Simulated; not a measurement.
All-electron atom: Ac2+ in [Rn] 7p1 (not the ground configuration). Calculated with a radial shooting solver on a logarithmic mesh with Libxc functionals: Dirac Kohn-Sham, LDA (Slater exchange, Perdew-Wang correlation), spin-unpolarised, spherical densities, finite nucleus; open shells are shared between the two j in proportion to 2j + 1; Fermi nuclear charge, rms radius 5.6697 fm.

Radial electron density D(r) = 4 pi r^2 rho(r):

| r (bohr) | D(r) (e/bohr) |
|---|---|
| 0.0009139 | 16.97 |
| 0.001269 | 26.33 |
| 0.001747 | 39.42 |
| 0.002406 | 57.09 |
| 0.00334 | 79.67 |
| 0.0046 | 103.7 |
| 0.006334 | 124.6 |
| 0.008723 | 135.2 |
| 0.01211 | 131.4 |
| 0.01668 | 120.9 |
| 0.02297 | 123.9 |
| 0.03188 | 150.9 |
| 0.0439 | 170.8 |
| 0.06046 | 152.0 |
| 0.08326 | 138.3 |
| 0.1156 | 163.0 |
| 0.1592 | 137.8 |
| 0.2192 | 98.77 |
| 0.3043 | 116.2 |
| 0.419 | 80.56 |
| 0.5771 | 40.67 |
| 0.7947 | 31.26 |
| 1.103 | 16.46 |
| 1.519 | 8.908 |
| 2.092 | 4.577 |
| 2.904 | 1.183 |
| 4 | 0.4013 |
| 5.508 | 0.2032 |
| 7.585 | 0.03268 |
| 10.53 | 0.0009032 |

D(r) has 4 maxima, at r = 0.00937, 0.0443, 0.123, 0.307 bohr, and minima at 0.0190, 0.0781, 0.219 bohr, inside which lie 2.06, 10.95, 30.08 electrons.

Timing: the run behind this took 0.27 s on one thread (processor not recorded).
